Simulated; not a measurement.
All-electron atom: Pd V in [Kr] 4d6. All-electron calculation, scalar-relativistic Kohn-Sham, exchange-only r2SCAN, spin-polarised, spherical densities, finite nucleus; open shells are filled with parallel spins first (spin-orbit coupling, left out, can overturn this in heavy ions); meta-GGA in the generalised Kohn-Sham scheme; Fermi nuclear charge, rms radius 4.5318 fm. Program: a radial shooting solver on a logarithmic mesh with Libxc functionals.

Local quantities along the radius. ELF = 1/(1 + alpha^2) is the electron localisation function; alpha = (tau - tau_W)/tau_unif compares the Pauli kinetic energy density with that of the uniform gas (summed over spins); r v_xc is r times the local exchange-correlation potential of spin up (hartree bohr, multiplicative part alone); s = |grad rho|/(2 (3 pi^2)^(1/3) rho^(4/3)) is the reduced gradient. tau is taken from the large components.

r (bohr)	ELF	alpha	r v_xc	s
0.00144	1.000	0.02242	-0.1117	0.6360
0.001905	0.999	0.02288	-0.1312	0.5783
0.002521	0.999	0.02403	-0.1570	0.5380
0.003336	0.999	0.02614	-0.1900	0.5122
0.004413	0.999	0.02967	-0.2312	0.4991
0.005839	0.999	0.03547	-0.2814	0.4980
0.007726	0.998	0.04529	-0.3406	0.5089
0.01022	0.996	0.06280	-0.4083	0.5334
0.01353	0.991	0.09665	-0.4829	0.5737
0.0179	0.972	0.1687	-0.5638	0.6312
0.02368	0.898	0.3369	-0.6464	0.6990
0.03133	0.654	0.7270	-0.6315	0.7350
0.04146	0.359	1.336	-0.5776	0.6297
0.05485	0.344	1.382	-0.7004	0.3846
0.07258	0.589	0.8353	-0.9121	0.2845
0.09603	0.759	0.5631	-1.045	0.3736
0.1271	0.670	0.7020	-1.078	0.5193
0.1681	0.344	1.382	-0.9575	0.5010
0.2224	0.394	1.241	-1.107	0.2326
0.2943	0.717	0.6282	-1.435	0.2793
0.3894	0.751	0.5758	-1.405	0.5302
0.5152	0.348	1.368	-0.9109	0.7804
0.6817	0.249	1.738	-0.8993	0.3379
0.902	0.736	0.5994	-1.471	0.3267
1.193	0.748	0.5799	-1.414	0.6409
1.579	0.489	1.023	-1.048	1.146
2.089	0.140	2.483	-0.6028	2.180
2.765	0.015	8.089	-0.3235	4.973
3.658	0.001	43.12	-0.1390	15.12
4.84	0.000	493.2	-0.02994	67.28

On this mesh the ELF has minima near r = 0.047, 0.19, 0.59 bohr, which separate the shells, and maxima near 0.096 (0.76), 0.34 (0.77), 1.0 (0.78).

Run time: the calculation behind this took 0.16 s of wall time on one thread of Arm Neoverse V2. The host was shared with other jobs.
